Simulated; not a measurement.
Reactions of C$_{2}$H$_{6}$O$_{3}$Si (`CO[SiH](O)C=O`).

Computed with an electronic-structure code on PBE0-D4/def2-TZVP structures; ΔE is electronic, products minus reactants. CCSD(T)/CBS adds triple-zeta CCSD(T) − MP2 to the extrapolated MP2 energy (def2 sets, frozen cores). This one scheme is used for every species, atoms too. Functionals use def2-TZVPP. Open shells (•) are unrestricted, without spin–orbit coupling. Spin–orbit coupling would lower the free atoms: a little for C, O, Si. Elements past krypton have def2 core potentials. For Br, Ga, Sn outer-core shells are correlated without core-valence functions, so the limit isn't a true one: a few kJ/mol of doubt a bond, and 10 to 20 or more in all where bonds break to atoms. Scalar relativity is left out up to krypton. Each species was taken in one conformer, which may not be the lowest.

```
                                                                      reaction  ωB97X-V (eV)  CCSD(T)/CBS(def2) (eV)
                          `CO[SiH](O)C=O` → `[CH2]` (triplet) + `O=C[SiH](O)O`          4.10                    3.93
                                `CO[SiH](O)C=O` + HBr → `CO[SiH](O)Br` + `C=O`         -1.22                   -1.26
                                    `CO[SiH](O)C=O` → 2 C• + 6 H• + 3 O• + Si•         49.77                   49.79
                                 `CO[SiH](O)C=O` + H₂O → `CO[SiH](O)O` + `C=O`         -1.34                   -1.33
                      `CO[SiH](O)C=O` + `[SnH4]` → `O=C[SiH](O)[SnH3]` + CH₃OH          1.13                    1.05
                     `CO[SiH](O)C=O` + `O[SiH3]` → `CO[SiH](O)O[SiH3]` + `C=O`         -1.52                   -1.56
`CO[SiH](O)C=O` + `[CH3][GaH][SiH3]` → `CO[SiH](O)[SiH3]` + `[CH3][GaH][CH]=O`          0.36                    0.38
                              `CO[SiH](O)C=O` + `CF` → `O=C[SiH](O)CF` + CH₃OH          1.32                    1.35
                                          `CO[SiH](O)C=O` → `O=CO` + `CO[SiH]`          2.50                    2.55
           `CO[SiH](O)C=O` + `O[Si](O)(O)O` → `CO[Si](O)(O)O` + `O=C[SiH](O)O`          0.10                    0.10
```

Largest T1 diagnostic: 0.016, for `O=CO`.

Wall-clock times of runs on species here (2 to 14 atoms): PBE0-D4/def2-TZVPP single point (22 runs), 0.2 to 5.5 s each on 2 to 4 threads, plus one NVIDIA H100 GPU for one of the runs; wB97X-V/def2-TZVPP single point (22 runs), 0.5 to 13 s each on 2 to 4 threads, plus one NVIDIA H100 GPU for one of the runs; PBE0-D4/def2-TZVP relaxation (22 runs), 0.8 s to 4.2 min each on 2 to 4 threads, plus one NVIDIA H100 GPU for 2 of the runs; PBE0-D4/def2-TZVP vibrational analysis (17 runs), 0.8 s to 4.1 min each on 2 to 4 threads. They ran on various AMD EPYC, Arm Neoverse and Intel Xeon processors (where recorded). Some hosts and some GPUs were shared, so the times are rough. The program was a development build.
